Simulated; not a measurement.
The numbers below are computed, except where a source is named.
Polarisability of the krypton ion Kr7+, [Ar] 3d10 4s1, at imaginary frequency. Code: a radial shooting solver on a logarithmic mesh with Libxc functionals. Model: scalar-relativistic Kohn-Sham, LB94 model potential, spin-polarised, spherical densities, finite nucleus; open shells are filled with parallel spins first; Fermi nuclear charge, rms radius 4.1884 fm. Response by self-consistent Sternheimer equations with the Hartree and adiabatic LDA kernel, the relativistic mass of each level held fixed and spin-orbit coupling left out.

| w (hartree) | alpha1(iw) (bohr^3) | alpha2(iw) (bohr^5) |
|---|---|---|
| 0.00266 | 1.562 | 1.285 |
| 0.0143 | 1.562 | 1.285 |
| 0.0360 | 1.559 | 1.285 |
| 0.0697 | 1.551 | 1.284 |
| 0.118 | 1.530 | 1.280 |
| 0.186 | 1.485 | 1.272 |
| 0.280 | 1.398 | 1.256 |
| 0.413 | 1.250 | 1.224 |
| 0.605 | 1.034 | 1.161 |
| 0.892 | 0.7772 | 1.046 |
| 1.35 | 0.5362 | 0.8530 |
| 2.12 | 0.3548 | 0.5907 |
| 3.59 | 0.2298 | 0.3290 |
| 6.94 | 0.1295 | 0.1430 |
| 17.5 | 0.04218 | 0.03825 |

Static values: alpha1 = 1.562 bohr^3 (0.2315 angstrom^3; uncoupled 1.991), alpha2 = 1.285 bohr^5, alpha3 = 2.271 bohr^7. C6 = 1.896, C8 = 10.57, triple-dipole C9 = 1.925 atomic units. One-pole (London) frequency 4 C6 / (3 alpha1^2) = 1.036 hartree, against 4.795 for minus the highest occupied eigenvalue.

The calculation behind this took 0.79 s on one thread (processor not recorded).
